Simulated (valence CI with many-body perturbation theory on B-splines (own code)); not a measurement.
**Cm⁸⁸⁺: electric-dipole lines**

Calculated by configuration interaction combined with many-body perturbation theory (CI+MBPT): six valence electrons over a frozen Dirac-Fock core [He], a basis of 9 s, 9 p, 8 d, 6 f, 3 g, 1 h functions for each j, with the one-electron correlation potential Σ1, the two-electron term Σ2, the three-electron term Σ3, Breit, model QED; selected CI, second order for the rest, scaled by the run's own slope (own B-spline code, finite nucleus).

The last digits are not significant, and no measured levels were compared; by estimate large intervals hold to a few tenths of a per cent, small ones and those within an open d or f shell to about a per cent. Among the levels kept, up to 1800 cm⁻¹ of a level comes from second order outside the variational space, and about a tenth of that is noise between levels of different J, which matters for small intervals.

Lines 1 to 50 of 229 in falling wavelength, among levels below 1493.5 Ry, chosen from the strongest by gf and those to the six lowest levels. Wavelengths and rates use the calculated energies. Electric multipoles are in the length gauge with retardation, E1 and E2 with the static RPA response of the core. Weak lines are less certain than strong ones. Lines between different terms over intervals too small for the method are left out, as are lines whose strength nearly cancels. The highest levels of a list are the least certain.

Levels are named by their leading jj configuration (3d3/2^4 stands for four electrons in 3d with j = 3/2), which in mixed levels can hold well under half, so a name can repeat and another be missing. Letters in brackets count levels of one name in rising energy.

```csv
λ vac (Å),Upper,Lower,A (s⁻¹),S (a.u.)
122.7,(2s^2 2p1/2^2 2p3/2 3d3/2) J=1,(2s^2 2p1/2^2 2p3/2 3p3/2) J=0,2.50e+08,6.83e-04
100.1,(2s^2 2p1/2^2 2p3/2 3d3/2) J=2,(2s^2 2p1/2^2 2p3/2 3p3/2) J=2,4.95e+08,1.23e-03
93.64,(2s 2p1/2^2 2p3/2^2 3p1/2) J=1 [a],(2s 2p1/2^2 2p3/2^2 3s) J=0,3.55e+09,4.32e-03
92.94,(2s^2 2p1/2^2 2p3/2 3d3/2) J=3,(2s^2 2p1/2^2 2p3/2 3p3/2) J=2,2.39e+08,6.64e-04
88.38,(2s^2 2p1/2^2 2p3/2 3d3/2) J=1,(2s^2 2p1/2^2 2p3/2 3p3/2) J=2,1.14e+09,1.17e-03
84.65,(2s^2 2p1/2 2p3/2^2 3p1/2) J=1 [a],(2s^2 2p1/2 2p3/2^2 3s) J=2 [b],2.14e+08,1.92e-04
82.07,(2s 2p1/2^2 2p3/2^2 3p1/2) J=3,(2s 2p1/2^2 2p3/2^2 3s) J=2 [a],8.86e+09,1.69e-02
81.02,(2s^2 2p1/2 2p3/2^2 3p1/2) J=2 [a],(2s^2 2p1/2 2p3/2^2 3s) J=2 [b],5.01e+08,6.57e-04
80.90,(2s 2p1/2^2 2p3/2^2 3p1/2) J=2 [a],(2s 2p1/2^2 2p3/2^2 3s) J=2 [a],3.57e+09,4.66e-03
75.42,(2s^2 2p1/2 2p3/2^2 3p1/2) J=1 [a],(2s^2 2p1/2 2p3/2^2 3s) J=1 [a],3.47e+09,2.21e-03
74.94,(2s^2 2p1/2^2 2p3/2 3d3/2) J=2,(2s^2 2p1/2^2 2p3/2 3p3/2) J=1,1.33e+09,1.38e-03
74.84,(2s^2 2p1/2 2p3/2^2 3p1/2) J=3,(2s^2 2p1/2 2p3/2^2 3s) J=2 [b],1.18e+10,1.71e-02
74.24,(2s^2 2p1/2^2 2p3/2 3d3/2) J=2,(2s^2 2p1/2^2 2p3/2 3p3/2) J=3,1.02e+09,1.03e-03
74.09,(2s^2 2p1/2 2p3/2^2 3p1/2) J=2 [a],(2s^2 2p1/2 2p3/2^2 3s) J=3,4.96e+09,4.98e-03
73.33,(2s 2p1/2^2 2p3/2^2 3p1/2) J=1 [b],(2s 2p1/2^2 2p3/2^2 3s) J=2 [b],1.89e+10,1.10e-02
73.00,(2s 2p1/2^2 2p3/2^2 3p1/2) J=2 [b],(2s 2p1/2^2 2p3/2^2 3s) J=2 [b],1.15e+10,1.10e-02
72.52,(2s^2 2p1/2 2p3/2^2 3p1/2) J=2 [a],(2s^2 2p1/2 2p3/2^2 3s) J=1 [a],8.41e+09,7.92e-03
71.44,(2s^2 2p1/2 2p3/2^2 3p1/2) J=1 [b],(2s^2 2p1/2 2p3/2^2 3s) J=1 [b],1.65e+10,8.91e-03
70.35,(2s^2 2p1/2^2 2p3/2 3p1/2) J=2,(2s^2 2p1/2^2 2p3/2 3s) J=1,1.32e+10,1.14e-02
70.20,(2s^2 2p1/2 2p3/2^2 3p1/2) J=1 [b],(2s^2 2p1/2 2p3/2^2 3s) J=0,8.82e+09,4.52e-03
70.20,(2s^2 2p1/2^2 2p3/2 3d3/2) J=3,(2s^2 2p1/2^2 2p3/2 3p3/2) J=3,3.87e+09,4.63e-03
70.19,(2s^2 2p1/2^2 2p3/2 3p1/2) J=1,(2s^2 2p1/2^2 2p3/2 3s) J=1,4.61e+09,2.36e-03
68.89,(2s^2 2p1/2 2p3/2^2 3p1/2) J=3,(2s^2 2p1/2 2p3/2^2 3s) J=3,1.23e+10,1.39e-02
68.38,(2s 2p1/2^2 2p3/2^2 3p1/2) J=1 [b],(2s 2p1/2^2 2p3/2^2 3s) J=1 [b],4.96e+09,2.35e-03
68.22,(2s^2 2p1/2 2p3/2^2 3p1/2) J=1 [a],(2s^2 2p1/2 2p3/2^2 3s) J=2 [a],2.34e+10,1.10e-02
68.15,(2s^2 2p1/2^2 2p3/2 3d3/2) J=1,(2s^2 2p1/2^2 2p3/2 3p3/2) J=1,8.05e+08,3.77e-04
68.09,(2s 2p1/2^2 2p3/2^2 3p1/2) J=2 [b],(2s 2p1/2^2 2p3/2^2 3s) J=1 [b],1.51e+10,1.18e-02
65.84,(2s^2 2p1/2 2p3/2^2 3p1/2) J=2 [a],(2s^2 2p1/2 2p3/2^2 3s) J=2 [a],1.26e+10,8.86e-03
65.48,(2s^2 2p1/2^2 2p3/2 3p1/2) J=2,(2s^2 2p1/2^2 2p3/2 3s) J=2,1.69e+10,1.17e-02
65.34,(2s^2 2p1/2^2 2p3/2 3p1/2) J=1,(2s^2 2p1/2^2 2p3/2 3s) J=2,2.77e+10,1.14e-02
65.05,(2s 2p1/2^2 2p3/2^2 3p1/2) J=1 [a],(2s 2p1/2^2 2p3/2^2 3s) J=1 [a],2.35e+10,9.56e-03
64.59,(2s^2 2p1/2^2 2p3/2 3d3/2) J=0,(2s^2 2p1/2^2 2p3/2 3p3/2) J=1,5.71e+09,7.60e-04
64.05,(2s 2p1/2^2 2p3/2^2 3p1/2) J=0,(2s 2p1/2^2 2p3/2^2 3s) J=1 [a],3.60e+10,4.67e-03
62.90,(2s 2p1/2^2 2p3/2^2 3p1/2) J=3,(2s 2p1/2^2 2p3/2^2 3s) J=3,1.76e+10,1.51e-02
62.21,(2s 2p1/2^2 2p3/2^2 3p1/2) J=2 [a],(2s 2p1/2^2 2p3/2^2 3s) J=3,3.09e+10,1.84e-02
61.70,(2s^2 2p1/2 2p3/2^2 3p1/2) J=3,(2s^2 2p1/2 2p3/2^2 3s) J=2 [a],4.21e+08,3.42e-04
51.88,(2s^2 2p1/2 2p3/2^2 3p1/2) J=2 [b],(2s^2 2p1/2 2p3/2^2 3s) J=2 [b],1.41e+10,4.85e-03
48.95,(2s^2 2p1/2 2p3/2^2 3p1/2) J=2 [b],(2s^2 2p1/2 2p3/2^2 3s) J=3,4.66e+10,1.35e-02
48.92,(2s^2 2p1/2 2p3/2^2 3p1/2) J=0,(2s^2 2p1/2 2p3/2^2 3s) J=1 [b],8.57e+10,4.95e-03
48.26,(2s^2 2p1/2 2p3/2^2 3p1/2) J=2 [b],(2s^2 2p1/2 2p3/2^2 3s) J=1 [a],1.34e+10,3.72e-03
45.21,(2s^2 2p1/2 2p3/2^2 3p1/2) J=2 [b],(2s^2 2p1/2 2p3/2^2 3s) J=2 [a],1.19e+10,2.71e-03
40.09,(2s 2p1/2^2 2p3/2^2 3p1/2) J=1 [b],(2s 2p1/2^2 2p3/2^2 3s) J=2 [a],5.24e+09,5.00e-04
39.99,(2s 2p1/2^2 2p3/2^2 3p1/2) J=2 [b],(2s 2p1/2^2 2p3/2^2 3s) J=2 [a],3.22e+09,5.08e-04
27.23,(2s^2 2p1/2^2 2p3/2 3d5/2) J=2,(2s^2 2p1/2^2 2p3/2 3p3/2) J=2,1.70e+11,8.48e-03
27.18,(2s^2 2p1/2^2 2p3/2 3d5/2) J=1,(2s^2 2p1/2^2 2p3/2 3p3/2) J=0,2.45e+11,7.28e-03
26.69,(2s 2p1/2^2 2p3/2^2 3p1/2) J=3,(2s^2 2p1/2 2p3/2^2 3p1/2) J=2 [b],2.18e+10,1.43e-03
26.57,(2s 2p1/2^2 2p3/2^2 3p1/2) J=2 [a],(2s^2 2p1/2 2p3/2^2 3p1/2) J=2 [b],1.44e+10,6.66e-04
26.12,(2s^2 2p1/2^2 2p3/2 3d5/2) J=3,(2s^2 2p1/2^2 2p3/2 3p3/2) J=2,4.44e+11,2.73e-02
25.73,(2s^2 2p1/2^2 2p3/2 3d5/2) J=4,(2s^2 2p1/2^2 2p3/2 3p3/2) J=3,5.70e+11,4.31e-02
25.03,(2s^2 2p1/2^2 2p3/2 3d5/2) J=1,(2s^2 2p1/2^2 2p3/2 3p3/2) J=2,2.97e+10,6.89e-04
```

The calculation behind this took 5.5 min on one thread of Intel Xeon at 2.3 GHz. The host was shared with other jobs.
